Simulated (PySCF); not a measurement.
The vertical singlet excitations below were computed for one of the candidates. Method used: PySCF, TDDFT PBE0/def2-SVPD, vertical, gas phase, core orbitals frozen in the response. Geometries: GFN2-xTB, one conformer each.

| state | E (eV) | f | main configurations (H = HOMO, L = LUMO) |
| --- | --- | --- | --- |
| S1 | 5.76 | 0.0057 | H-1→L+2 (32%), H→L+2 (22%), H-2→L+2 (10%) |
| S2 | 6.19 | 0.051 | H→L (57%), H-1→L (32%) |
| S3 | 6.49 | 0.0030 | H→L+1 (59%), H-1→L (28%) |
| S4 | 6.70 | 0.043 | H-1→L (26%), H→L+2 (23%), H→L (16%) |
| S5 | 6.85 | 0.025 | H→L+3 (55%), H-2→L+1 (14%), H-1→L+1 (12%) |
| S6 | 6.97 | 0.253 | H-2→L (31%), H→L+2 (18%), H-1→L+2 (18%) |

Orbital energies (eV): HOMO-3 -9.29, HOMO-2 -7.81, HOMO-1 -7.44, HOMO -7.09, LUMO 0.09, LUMO+1 0.52, LUMO+2 0.76.

Task: Which candidate is it? All have the formula C6H9NO.
A. `C(=C)/N=C\CC(=O)C`
B. `CC1=C[C@H](NC=O)C1`
C. `CCOC/C=C\C#N`

Result: B. Its S1, at 5.76 eV, is the highest among the candidates; the nearest of the others has S1 at 5.01 eV. S1 is HOMO-1→LUMO+2 (32%), HOMO→LUMO+2 (22%), HOMO-2→LUMO+2 (10%). Löwdin shares by element: HOMO carbon 35% or more, oxygen 22%, nitrogen 14% (atoms not listed hold the other 29%); LUMO carbon 59% or more, hydrogen 7% or more (atoms not listed hold the other 34%). At the same level the other candidates give, for their lowest levels:
- `C=C/N=C\CC(C)=O`: 4.10 eV (f 0.042); 4.41 eV (f 0.005); 5.32 eV (f 0.018); 5.96 eV (f 0.067); 6.14 eV (f 0.048); T1 3.34 eV; HOMO -6.74, LUMO -1.29 eV
- `CCOC/C=C\C#N`: 5.01 eV (f 0.002); 6.14 eV (f 0.307); 6.43 eV (f 0.020); 6.66 eV (f 0.034); 6.99 eV (f 0.009); T1 3.67 eV; HOMO -7.93, LUMO -1.67 eV

The values belong to the conformer `[CH3:1][C:2]1=[CH:3][C@H:4]([NH:5][CH:6]=[O:7])[CH2:8]1`: C3–C4–N5–C6 136°, C4–N5–C6–O7 0°.
Triplets come from the Tamm–Dancoff approximation.

Timing: 3 timed runs behind this (TDDFT PBE0/def2-SVPD; inputs of 17 atoms) took 42 to 76 s of wall time each, on one thread of Arm Neoverse N1 or Intel Xeon Platinum 8488C (where recorded). Some hosts were shared, so the times are rough.
